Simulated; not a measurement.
Reaction (isomerisation): `C[C@H]1CC[C@@H](O)CC1` → `CCCCCCC=O`

Computed with an electronic-structure code on PBE0-D4/def2-TZVP structures; ΔE is electronic, products minus reactants. CCSD(T)/CBS adds triple-zeta CCSD(T) − MP2 to the extrapolated MP2 energy (def2 sets, frozen cores). Functionals use def2-TZVPP. HSE06 is defined as in plane-wave codes. One conformer a species, not always the lowest.

CCSD(T)/CBS gives +57.9 kJ/mol.

Another level gave +26.2 kJ/mol. Which?
A. CAM-B3LYP-D4/def2-TZVPP
B. HSE06-D4/def2-TZVPP
C. BLYP-D4/def2-TZVPP
D. BLYP/def2-TZVPP

C. BLYP-D4 26.2, CAM-B3LYP-D4 49.2, BLYP 6.8, HSE06-D4 61.4 kJ/mol.

Largest T1 diagnostic among the species: 0.011.

From BLYP to BHLYP (50 % exact exchange), in def2-TZVPP and without D4, ΔE moves by +33.5 kJ/mol. In def2-TZVPP, CCSD(T) changes the Hartree–Fock value by +32.6 kJ/mol (the triples alone add +1.0 kJ/mol) and MP2 changes it by +41.2 kJ/mol.

CCSD(T)/CBS has its own doubt, a few kJ/mol and more with outer-core shells, so smaller differences from it don't rank the levels.

Wall-clock times of runs on species here (22 atoms): CAM-B3LYP-D4/def2-TZVPP single point (2 runs), 2.9 to 3.1 s each; CCSD(T)/def2-TZVPP single point (2 runs), 25 to 32 s each. They ran on one NVIDIA H100 GPU, with 2 threads of AMD EPYC 7R13. The hosts and some GPUs were shared, and the program was a development build.
